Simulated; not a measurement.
Computed with an electronic-structure code on PBE0-D4/def2-TZVP structures; ΔE is electronic, products minus reactants. CCSD(T)/CBS is the MP2 limit (def2-TZVPP, def2-QZVPP) plus CCSD(T) − MP2 in def2-TZVPP, frozen cores. This one scheme is used for every species. DFT in def2-TZVPP. B3LYP here is the variant with VWN-RPA as its local correlation; programs differ in this. HSE06 is defined as in plane-wave codes. Each species was taken in one conformer, which may not be the lowest.

`BC[SiH2]S` + `[OH][AlH2]` → `[AlH2][O][SiH2]S` + `BC`  (ligand exchange at the Si–C bond)

| level | ΔE (kJ/mol) | difference from CCSD(T)/CBS |
| --- | --- | --- |
| PBE-D4 | -90.5 | 14.5 |
| r2SCAN-D4 | -103.9 | 1.1 |
| B3LYP-D4 | -109.3 | -4.3 |
| B2PLYP | -110.2 | -5.2 |
| PBE-QIDH | -103.3 | 1.7 |
| PBE | -91.4 | 13.6 |
| BLYP | -106.4 | -1.4 |
| PBE0 | -97.9 | 7.1 |
| r2SCAN0 | -106.8 | -1.8 |
| HSE06 | -97.6 | 7.4 |
| LC-ωPBE | -101.9 | 3.1 |
| MP2/def2-SVP | -105.4 | -0.4 |
| HF/def2-TZVPP | -132.4 | -27.4 |
| SCS-MP2/def2-TZVPP | -110.0 | -5.0 |
| CCSD/def2-TZVPP | -109.0 | -4.0 |
| CCSD(T)/def2-TZVPP | -105.0 | 0.0 |
| CCSD(T)/CBS | -105.0 | 0 |

Largest T1 diagnostic among the species: 0.012.

Leaving LDA and LC-ωPBE aside and taking each functional with its dispersion term where it has one, the values, not all of them listed here, spread over 29.9 kJ/mol, from BHLYP-D4 to revPBE-D4. From BLYP to BHLYP (50 % exact exchange), in def2-TZVPP and without D4, ΔE moves by −12.8 kJ/mol. In def2-TZVPP, CCSD(T) changes the Hartree–Fock value by +27.5 kJ/mol (the triples alone add +4.0 kJ/mol) and MP2 changes it by +28.2 kJ/mol.

CCSD(T)/CBS has its own doubt, a few kJ/mol and more with outer-core shells, so smaller differences from it don't rank the levels.

Wall times of runs on species here (5 to 11 atoms): CCSD(T)/def2-SVP single point (4 runs), 0.51 to 4.3 s each; PBE-D4/def2-TZVPP single point (4 runs), 0.7 to 4.1 s each; BHLYP-D4/def2-TZVPP single point (4 runs), 0.86 to 5.5 s each; r2SCAN-D4/def2-TZVPP single point (4 runs), 1.3 to 7.5 s each; PBE0-D4/def2-TZVP relaxation (4 runs), 2.9 to 70 s each; PBE0-D4/def2-TZVP vibrational analysis (4 runs), 22 s to 3.4 min each. They ran on 2 threads of Arm Neoverse V1 or Arm Neoverse V2 (where recorded). Some hosts were shared with other jobs. The program was a development build.
